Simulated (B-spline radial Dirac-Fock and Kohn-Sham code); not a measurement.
**Form factor and incoherent scattering function of Bk³⁺**

System: Bk³⁺ in the configuration [Rn] 5f8.

Level of theory: configuration-average Dirac-Fock orbitals; a radial finite-basis atomic code. f₀ is the Fourier transform of the spherical electron density, S the Waller-Hartree incoherent function, and s = sin θ/λ.

| s (Å⁻¹) | f₀ | S |
| --- | --- | --- |
| 0 | 94.000 | 0.000 |
| 0.05 | 93.101 | 0.968 |
| 0.1 | 90.563 | 3.456 |
| 0.15 | 86.801 | 6.590 |
| 0.2 | 82.337 | 9.713 |
| 0.25 | 77.652 | 12.621 |
| 0.3 | 73.091 | 15.357 |
| 0.35 | 68.849 | 17.967 |
| 0.4 | 64.995 | 20.439 |
| 0.45 | 61.524 | 22.753 |
| 0.5 | 58.394 | 24.918 |
| 0.6 | 52.956 | 28.915 |
| 0.7 | 48.352 | 32.607 |
| 0.8 | 44.384 | 36.037 |
| 0.9 | 40.931 | 39.222 |
| 1 | 37.901 | 42.181 |
| 1.1 | 35.211 | 44.909 |
| 1.2 | 32.787 | 47.388 |
| 1.4 | 28.530 | 51.595 |
| 1.6 | 24.888 | 55.007 |
| 1.8 | 21.813 | 57.939 |
| 2 | 19.311 | 60.592 |
| 2.5 | 15.242 | 66.447 |
| 3 | 13.018 | 71.283 |
| 3.5 | 11.326 | 75.029 |
| 4 | 9.731 | 77.850 |
| 5 | 7.098 | 81.797 |
| 6 | 5.573 | 84.521 |

f₀ starts at the number of electrons, 94, and has fallen to half at s ≈ 0.73 Å⁻¹. The sum of ⟨r²⟩ over the electrons is 49.55 bohr².

Values without a named source are computed, but for edge energies of neutral atoms, which are taken from tables.
